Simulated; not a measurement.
Reactions of `B[CH](O)[GeH3]`.

Computed with an electronic-structure code on PBE0-D4/def2-TZVP structures; ΔE is electronic, products minus reactants. CCSD(T)/CBS is the MP2 limit (def2-TZVPP, def2-QZVPP) plus CCSD(T) − MP2 in def2-TZVPP, frozen cores. This one scheme is used for every species. Functionals use def2-TZVPP. B3LYP here is the variant with VWN-RPA as its local correlation; programs differ in this. For Ge, Se outer-core shells are correlated without core-valence functions, which leaves a few kJ/mol of doubt a bond. Scalar relativity is left out up to krypton. One conformer a species, not always the lowest. Close contacts that the SMILES don't draw, and that count in the energies: O···B 1.68 Å in `BCO`.

```csv
reaction,r2SCAN-D4 (kJ/mol),B3LYP-D4 (kJ/mol),PBE0-D4 (kJ/mol),HF/CBS(def2) (kJ/mol),CCSD(T)/CBS(def2) (kJ/mol)
`B[CH](O)[GeH3]` + H–F → `B[CH](F)[GeH3]` + H₂O,1,-3,4,-19,3
`B[CH](O)[GeH3]` + `C=C(N)N` → `[NH2][GeH3]` + `BC(O)C(=C)N`,-3,-13,-3,-48,-21
`B[CH](O)[GeH3]` + H₂Se → `B[SeH]` + `O[CH2][GeH3]`,-59,-64,-61,-93,-71
`B[CH](O)[GeH3]` + `C=C1C[SiH]1[SiH3]` → `B[SiH]1CC1=C` + `O[CH]([SiH3])[GeH3]`,58,51,61,33,48
`B[CH](O)[GeH3]` + `OCO` → `BOCO` + `O[CH2][GeH3]`,-103,-116,-102,-154,-115
`B[CH](O)[GeH3]` + H₂ → `BCO` + GeH₄,-19,-21,-22,-53,-23
`B[CH](O)[GeH3]` + `C[SiH2][Se]C=O` → `O=C[Se][GeH3]` + `BC(O)[SiH2]C`,-5,-12,-6,-31,-8
`B[CH](O)[GeH3]` + HCl → `O[CH](Cl)[GeH3]` + BH₃,83,72,84,37,72
`B[CH](O)[GeH3]` + `CN[SiH3]` → `C[N]([SiH3])[GeH3]` + `BCO`,-4,-6,-3,-17,-14
`B[CH](O)[GeH3]` + `F[Si](F)(F)[SiH3]` → `B[Si](F)(F)F` + `O[CH]([SiH3])[GeH3]`,72,60,70,23,51
```

Largest T1 diagnostic: 0.016, for `B[SiH]1CC1=C`.

Wall times of runs on species here (2 to 14 atoms): PBE0-D4/def2-TZVPP single point (28 runs), 0.05 to 20 s each; PBE0-D4/def2-TZVP vibrational analysis (20 runs), 0.15 s to 9.5 min each. They ran on 2 to 4 threads of various AMD EPYC, Arm Neoverse and Intel Xeon processors (where recorded). Some hosts were shared, and the program was a development build.
